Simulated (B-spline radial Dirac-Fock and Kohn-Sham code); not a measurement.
# How the binding energies of Po⁶⁰⁺ add up

System: the Po⁶⁰⁺ ion, configuration [Ar] 3d6; nuclear rms radius 5.5628 fm (A = 209).

Model: relaxed Dirac-Fock hole states (ΔSCF) with Breit and QED corrections and a finite nucleus. Program: a B-spline atomic structure program. No correlation. Energies are counted from the vacuum level.

All terms are in eV, carry their sign (relaxation lowers the binding energy) and add up to the binding energy; ⟨r⟩ is the mean radius of the orbital in the initial state.

| subshell | −ε (Koopmans) | relaxation | Gaunt | retardation | QED | binding energy | ⟨r⟩ (bohr) |
| --- | --- | --- | --- | --- | --- | --- | --- |
| K (1s) | 97843.5 | -47.94 | -387.27 | 36.44 | -186.12 | 97258.6 | 0.016 |
| L1 (2s) | 21065.0 | -15.06 | -45.94 | 3.39 | -29.51 | 20977.9 | 0.064 |
| L2 (2p1/2) | 20400.8 | -18.94 | -76.23 | 7.34 | -1.34 | 20311.6 | 0.053 |
| L3 (2p3/2) | 17916.6 | -15.57 | -50.25 | 11.09 | -3.62 | 17858.3 | 0.062 |
| M1 (3s) | 7837.7 | -2.18 | -10.66 | 0.94 | -7.56 | 7818.2 | 0.162 |
| M2 (3p1/2) | 7553.8 | -2.73 | -17.43 | 1.69 | -0.65 | 7534.7 | 0.152 |
| M3 (3p3/2) | 6938.6 | -2.11 | -11.54 | 2.77 | -1.13 | 6926.6 | 0.167 |
| M4,5 (3d) | 6464.9 | -2.96 | -6.78 | 1.08 | 0.19 | 6456.4 | 0.148 |

For the deepest level, K (1s), the Breit terms make up -0.361 % of the binding energy, QED -0.191 % and orbital relaxation -0.049 %.

Going to the tabulated ground configuration of the next ion removes an electron from M4,5 (3d), computed at 6456.4 eV. NIST lists 6405 ± 10 eV as the ionisation energy of this species (theoretical), -51.40 eV from the computed value. Where a p, d or f shell is open in either ion the computed value averages over both j values and all terms, while the table refers to the lowest levels; that difference holds spin-orbit splitting (largest in heavy or highly charged ions), term energies where several electrons share open shells, and correlation, and it can reach 10 % or more.
